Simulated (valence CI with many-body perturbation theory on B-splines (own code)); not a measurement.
Results of a calculation; reference values are marked as such.
Hyperfine factors and g values of Bh102+

Method: valence CI with perturbative core correlation (CI+MBPT): three valence electrons over a frozen Dirac-Fock core [He], radial functions for each j: 11 s, 11 p, 10 d, 8 f, 5 g, 2 h, with the one-electron correlation potential Σ1 (screened to all orders), the two-electron term Σ2, the three-electron term Σ3, Breit, model QED; selected single and double excitations, second order for the rest, scaled by the run's own slope (own B-spline code, finite nucleus).

No measured spectrum was set against this ion. As an estimate, large intervals hold to a few tenths of a per cent, small ones and those within an open d or f shell to about a per cent.

A/g_I is the dipole constant over the nuclear g factor μ/I (μ in nuclear magnetons, uniformly magnetised nucleus), B/Q the quadrupole constant per barn. Both hold the static response of the core; the bare values leave it out. Large factors of s and p1/2 electrons are usually good to 5 to 10 %; those of open d and f shells near neutrality can be off by tens of per cent, and small factors of p3/2, d and f electrons come from cancelling terms and can be off by a factor of two or in sign, in half-filled shells by more. B is blank for J = 1/2, where it vanishes, and for nearly pure S terms. Energies count from the lowest level.

Levels are named by their leading jj configuration (3d3/2^4 stands for four electrons in 3d with j = 3/2), which in mixed levels can hold well under half, so a name can repeat and another be missing. Letters in brackets count levels of one name in rising energy.

| Level | E (eV) | g | A/g_I (MHz) | A/g_I bare | B/Q (MHz/b) | B/Q bare |
| --- | --- | --- | --- | --- | --- | --- |
| (2s^2 2p1/2) J=1/2 | 0 | 0.540 | 7.29e+07 | 7.28e+07 |  |  |
| (2s 2p1/2^2) J=1/2 | 512 | 1.900 | 1.86e+08 | 1.84e+08 |  |  |
| (2s^2 2p3/2) J=3/2 | 8882 | 1.254 | 2930000 | 2980000 | 6360000 | 6360000 |
| (2s 2p1/2 2p3/2) J=3/2 [a] | 9227 | 1.566 | 3.90e+07 | 3.86e+07 | 4920000 | 4930000 |
| (2s 2p1/2 2p3/2) J=5/2 | 9264 | 1.240 | 5.37e+07 | 5.33e+07 | 6000000 | 6010000 |
| (2s 2p1/2 2p3/2) J=3/2 [b] | 9404 | 0.930 | 583000 | 844000 | 2930000 | 2940000 |
| (2s 2p1/2 2p3/2) J=1/2 | 9409 | 1.274 | -8.18e+07 | -8.10e+07 |  |  |
| (2p1/2^2 2p3/2) J=3/2 | 9919 | 1.258 | 2760000 | 2890000 | 6240000 | 6240000 |
| (2s 2p3/2^2) J=5/2 | 18136 | 1.376 | 3.98e+07 | 3.95e+07 | 334000 | 334000 |
| (2s 2p3/2^2) J=1/2 | 18327 | 1.871 | 1.88e+08 | 1.86e+08 |  |  |
| (2s 2p3/2^2) J=3/2 | 18329 | 1.129 | -3.41e+07 | -3.36e+07 | -276000 | -276000 |
| (2p1/2 2p3/2^2) J=3/2 | 18707 | 1.397 | -1.14e+07 | -1.11e+07 | 137000 | 137000 |
| (2p1/2 2p3/2^2) J=5/2 | 18720 | 1.111 | 1.69e+07 | 1.70e+07 | -9650 | -9670 |
| (2p1/2 2p3/2^2) J=1/2 | 18829 | 0.540 | 7.34e+07 | 7.32e+07 |  |  |
| (2s^2 3s) J=1/2 | 27102 | 1.950 | 5.52e+07 | 5.48e+07 |  |  |
| (2s^2 3p1/2) J=1/2 | 27257 | 0.623 | 2.28e+07 | 2.27e+07 |  |  |
| (2s 2p1/2 3s) J=1/2 [a] | 27427 | 2.340 | 1.14e+08 | 1.12e+08 |  |  |
| (2s 2p1/2 3s) J=3/2 | 27459 | 1.460 | 1.05e+08 | 1.04e+08 | -220000 | -220000 |
| (2s 2p1/2 3s) J=1/2 [b] | 27530 | 0.571 | 9.64e+07 | 9.59e+07 |  |  |
| (2s 2p1/2 3p1/2) J=1/2 [a] | 27552 | 0.198 | -2760000 | -2340000 |  |  |
| (2s 2p1/2 3p1/2) J=3/2 | 27581 | 1.015 | 9.46e+07 | 9.39e+07 | -209000 | -209000 |
| (2p3/2^3) J=3/2 | 27688 | 1.251 | 2800000 | 2940000 | -6410000 | -6420000 |
| (2s 2p1/2 3p1/2) J=1/2 [b] | 27690 | 1.832 | 1.91e+08 | 1.89e+08 |  |  |
| (2p1/2^2 3s) J=1/2 | 28019 | 1.953 | 5.44e+07 | 5.39e+07 |  |  |
| (2p1/2^2 3p1/2) J=1/2 | 28129 | 0.614 | 2.31e+07 | 2.31e+07 |  |  |
| (2s^2 3p3/2) J=3/2 | 29883 | 1.299 | 928000 | 952000 | 2130000 | 2130000 |
| (2s^2 3d3/2) J=3/2 | 29968 | 0.765 | 589000 | 590000 | 420000 | 421000 |
| (2s 2p1/2 3p3/2) J=3/2 [a] | 30205 | 1.379 | 8250000 | 8180000 | 2090000 | 2100000 |
| (2s 2p1/2 3p3/2) J=5/2 | 30240 | 1.265 | 5.27e+07 | 5.23e+07 | 1900000 | 1900000 |
| (2s 2p1/2 3p3/2) J=3/2 [b] | 30252 | 1.194 | 2.81e+07 | 2.80e+07 | 609000 | 610000 |
| (2s 2p1/2 3p3/2) J=1/2 | 30257 | 1.353 | -8.55e+07 | -8.48e+07 |  |  |
| (2s 2p1/2 3d3/2) J=3/2 [a] | 30277 | 0.585 | -1.26e+07 | -1.24e+07 | 399000 | 401000 |
| (2s 2p1/2 3d3/2) J=5/2 | 30312 | 0.947 | 5.25e+07 | 5.21e+07 | 210000 | 211000 |
| (2s 2p1/2 3d3/2) J=3/2 [b] | 30332 | 1.067 | 4.82e+07 | 4.78e+07 | 255000 | 255000 |
| (2s 2p1/2 3d3/2) J=1/2 | 30339 | 0.463 | -8.62e+07 | -8.55e+07 |  |  |
| (2s^2 3d5/2) J=5/2 | 30539 | 1.168 | 265000 | 264000 | 411000 | 413000 |
| (2p1/2^2 3p3/2) J=3/2 | 30774 | 1.294 | -155000 | -111000 | 2060000 | 2060000 |
| (2p1/2^2 3d3/2) J=3/2 | 30842 | 0.764 | 513000 | 512000 | 399000 | 400000 |
| (2s 2p1/2 3d5/2) J=5/2 [a] | 30852 | 1.279 | 1.05e+07 | 1.04e+07 | 400000 | 402000 |
| (2s 2p1/2 3d5/2) J=7/2 | 30886 | 1.181 | 3.75e+07 | 3.72e+07 | 180000 | 182000 |

Cost: the calculation behind this needed 99 s of wall time on one thread of Arm Neoverse V1. The host was shared with other jobs, which can slow a run.
